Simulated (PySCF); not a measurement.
# Assignment exercise: C₆H₆N₂

Molfile (atoms numbered from 1):
```
C6H6N2
     RDKit          3D

 14 14  0  0  0  0  0  0  0  0999 V2000
    2.9316    0.3727   -0.1032 C   0  0  0  0  0  0  0  0  0  0  0  0
    2.0842   -0.4032   -0.6417 N   0  0  0  0  0  0  0  0  0  0  0  0
    0.7253   -0.2536   -0.3064 C   0  0  0  0  0  0  0  0  0  0  0  0
   -0.1449   -1.2782   -0.6994 C   0  0  0  0  0  0  0  0  0  0  0  0
   -1.4941   -1.1653   -0.3837 C   0  0  0  0  0  0  0  0  0  0  0  0
   -1.9303   -0.0323    0.2994 C   0  0  0  0  0  0  0  0  0  0  0  0
   -0.9838    0.9374    0.6363 C   0  0  0  0  0  0  0  0  0  0  0  0
    0.3053    0.8313    0.3449 N   0  0  0  0  0  0  0  0  0  0  0  0
    2.6503    1.1516    0.6263 H   0  0  0  0  0  0  0  0  0  0  0  0
    3.9900    0.2663   -0.3771 H   0  0  0  0  0  0  0  0  0  0  0  0
    0.2630   -2.1330   -1.2405 H   0  0  0  0  0  0  0  0  0  0  0  0
   -2.1985   -1.9491   -0.6728 H   0  0  0  0  0  0  0  0  0  0  0  0
   -2.9807    0.1062    0.5626 H   0  0  0  0  0  0  0  0  0  0  0  0
   -1.2920    1.8463    1.1666 H   0  0  0  0  0  0  0  0  0  0  0  0
  1  2  2  0
  2  3  1  0
  3  4  2  0
  4  5  1  0
  5  6  2  0
  6  7  1  0
  7  8  2  0
  8  3  1  0
  1  9  1  0
  1 10  1  0
  4 11  1  0
  5 12  1  0
  6 13  1  0
  7 14  1  0
M  END
```

[PySCF 2.14.0 with density-fitted response routines: GIAO PBE0/pcSseg-1 shieldings; J couplings at B3LYP/pcJ-1 (spin–dipole term only in couplings to heteroatoms); geometry from PBE0-D3(BJ)/def2-SVP; no relativistic terms; one computed conformer; no solvent]

Referencing at the same level of theory: ¹³C (σ = 184.41 ppm), ¹H (σ = 31.27 ppm) against TMS.

(1) Assign these signals to the numbered atoms. ¹³C{¹H} NMR (computed): δ 163.4, 162.6, 153.9, 143.7, 129.7, 128.4.

(2) Assign these signals to the numbered atoms. ¹H NMR (600 MHz, computed): δ 9.11 (d, J = 20.1 Hz, 1H), 8.57 (dd, J = 5.3, 1.8 Hz, 1H), 7.85 (td, J = 8.5, 1.8 Hz, 1H), 7.57 (d, J = 20.1 Hz, 1H), 7.52 (d, J = 8.7 Hz, 1H), 7.15 (dd, J = 8.2, 5.3 Hz, 1H).

Results:

(1) 
| δ (ppm) | atoms | environment | reason |
| --- | --- | --- | --- |
| 163.4 | C3 | aromatic carbon bearing nitrogen | an ipso carbon deshielded by its heteroatom |
| 162.6 | C1 | C=N carbon | – |
| 153.9 | C7 | aromatic CH next to a ring nitrogen | the adjacent pyridine-type nitrogen withdraws density from it |
| 143.7 | C5 | aromatic CH | – |
| 129.7 | C4 | aromatic CH | the aromatic region |
| 128.4 | C6 | aromatic CH | – |

C3 and C1; C4 and C6 lie closer than the usual error of such a calculation, so a measured spectrum could show them in the other order.

(2) 
| δ (ppm) | atoms | environment | reason |
| --- | --- | --- | --- |
| 9.11 | H9 | hydrogen on a C=N carbon | – |
| 8.57 | H14 | hydrogen on an aromatic CH next to a ring nitrogen | ring current plus the neighbouring ring nitrogen |
| 7.85 | H12 | hydrogen on an aromatic CH | aromatic region |
| 7.57 | H10 | hydrogen on a C=N carbon | – |
| 7.52 | H11 | hydrogen on an aromatic CH | ring-current deshielding |
| 7.15 | H13 | hydrogen on an aromatic CH | – |

H10 and H11 lie closer than the usual error of such a calculation, so a measured spectrum could show them in the other order.

Splittings below 1 Hz are ignored in the labels, and close J values are merged. Unscaled 3J(H,H) at this level run about 10 % above measured values. Shifts are as computed. Against solution values, carbons near 30 ppm lie about +2 ppm off and those near 130 ppm about +5 ppm. Of 1211 compounds with measured shifts, 218 miss one by over three times the rms of a fit or turn the order of signals round; such compounds aren't used in these exercises.

Wall-clock times with 14 atoms in the input: PBE0/pcSseg-1 NMR shielding, 16 s; B3LYP/pcJ-1 indirect spin-spin coupling, 61 s. They ran on one thread (processor not recorded). This isn't a like-for-like benchmark.
